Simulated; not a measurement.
Reaction (ligand exchange at the Si–C bond): `F[SiH2]C1[SiH2][SiH2]1` + `CN[SiH2]F` → `CN([SiH2]F)[SiH2]F` + `C1[SiH2][SiH2]1`

Program: an electronic-structure code. Geometries: PBE0-D4/def2-TZVP. ΔE: electronic, gas phase. CCSD(T)/CBS is the MP2 limit (def2-TZVPP, def2-QZVPP) plus CCSD(T) − MP2 in def2-TZVPP, frozen cores. DFT in def2-TZVPP. B3LYP here is the variant with VWN-RPA as its local correlation; programs differ in this. Each species was taken in one conformer, which may not be the lowest. Close contacts that the SMILES don't draw, and that count in the energies: H···Si 1.63 Å in `F[SiH2]C1[SiH2][SiH2]1`.

`F[SiH2]C1[SiH2][SiH2]1`:

Cartesian coordinates in Å:
```
F 1.769 -1.695 -1.516
Si 1.656 -0.301 -0.729
C 0.256 -0.312 0.458
Si -1.450 -0.184 -0.169
Si -0.146 1.513 1.146
H 2.952 -0.098 -0.037
H 1.431 0.764 -1.740
H 0.356 -1.037 1.267
H -1.661 -0.133 -1.633
H -2.520 -0.899 0.554
H -1.601 1.404 0.139
H -1.041 0.979 2.260
```

`CN[SiH2]F`:

Cartesian coordinates in Å:
```
C 0.023 0.527 -1.306
N -0.599 -0.093 -0.154
Si 0.161 -0.397 1.329
F 1.162 -1.653 1.327
H 0.366 -0.201 -2.049
H -0.663 1.223 -1.797
H 0.894 1.103 -0.983
H -1.461 -0.571 -0.362
H -0.889 -0.709 2.324
H 1.006 0.770 1.672
```

`CN([SiH2]F)[SiH2]F`:

Z-matrix (Å, degrees):
```
C
N 1 1.469
H 1 1.094 2 110.5
H 1 1.093 2 111.8 3 -120.6
H 1 1.094 2 110.5 3 118.9
Si 2 1.713 1 117.5 3 33.4
Si 2 1.713 1 117.5 3 -152.2
F 6 1.600 2 111.8 1 70.0
H 6 1.477 2 108.8 1 -171.0
H 6 1.481 2 109.0 1 -46.3
F 7 1.600 2 111.9 1 -70.1
H 7 1.477 2 108.8 1 170.9
H 7 1.481 2 109.0 1 46.2
```

`C1[SiH2][SiH2]1`:

```xyz
9

C    -0.827   -0.472    0.264
Si    0.066    0.346   -1.196
Si    0.838    0.170    0.907
H    -1.724    0.020    0.634
H    -0.958   -1.551    0.222
H    -0.530    1.603   -1.707
H     0.523   -0.560   -2.275
H     1.833   -0.859    1.291
H     0.779    1.304    1.860
```

(1) Is it downhill or uphill in electronic energy at CCSD(T)/CBS, and by how much? (Best estimate.)

(2) What do these levels give: PBE-D4, r2SCAN-D4, PBE, r2SCAN, PBE0, B3LYP, SCS-MP2/def2-TZVPP, CCSD/def2-TZVPP, CCSD(T)/def2-TZVPP, MP2/def2-QZVPP, MP2/CBS(def2), CCSD/CBS(def2)? (Estimate.)

Largest T1 diagnostic among the species: 0.014.

Results:

(1) The program gave: Downhill: ΔE = -77.0 kJ/mol.

(2) The calculation gave: PBE-D4 -66.5, r2SCAN-D4 -81.5, PBE -67.9, r2SCAN -81.7, PBE0 -74.0, B3LYP -78.1, SCS-MP2/def2-TZVPP -82.0, CCSD/def2-TZVPP -79.2, CCSD(T)/def2-TZVPP -77.0, MP2/def2-QZVPP -80.2, MP2/CBS(def2) -80.0, CCSD/CBS(def2) -79.3 kJ/mol.

From PBE to PBE0 (25 % exact exchange), in def2-TZVPP and without D4, ΔE moves by −6.0 kJ/mol. In def2-TZVPP, CCSD(T) changes the Hartree–Fock value by +18.3 kJ/mol (the triples alone add +2.3 kJ/mol) and MP2 changes it by +15.2 kJ/mol.

Wall-clock times of runs on species here (9 to 13 atoms): PBE-D4/def2-TZVPP single point (4 runs), 2.3 to 13 s each on 2 to 4 threads, plus one NVIDIA H100 GPU for one of the runs; PBE0-D4/def2-TZVPP single point (4 runs), 3 to 11 s each on 2 to 4 threads, plus one NVIDIA H100 GPU for one of the runs; r2SCAN-D4/def2-TZVPP single point (4 runs), 4 to 14 s each on 2 to 4 threads, plus one NVIDIA H100 GPU for one of the runs; CCSD(T)/def2-TZVPP single point (4 runs), 12 s to 2.5 min each on 2 to 4 threads, plus one NVIDIA H100 GPU for 2 of the runs; PBE0-D4/def2-TZVP relaxation (4 runs), 18 s to 2.1 min each on 2 to 4 threads, plus one NVIDIA H100 GPU for one of the runs; PBE0-D4/def2-TZVP vibrational analysis (3 runs), 73 s to 3.2 min each on 2 to 4 threads. They ran on AMD EPYC 7B13 or AMD EPYC 7R13. The hosts and some GPUs were shared, and the program was a development build.
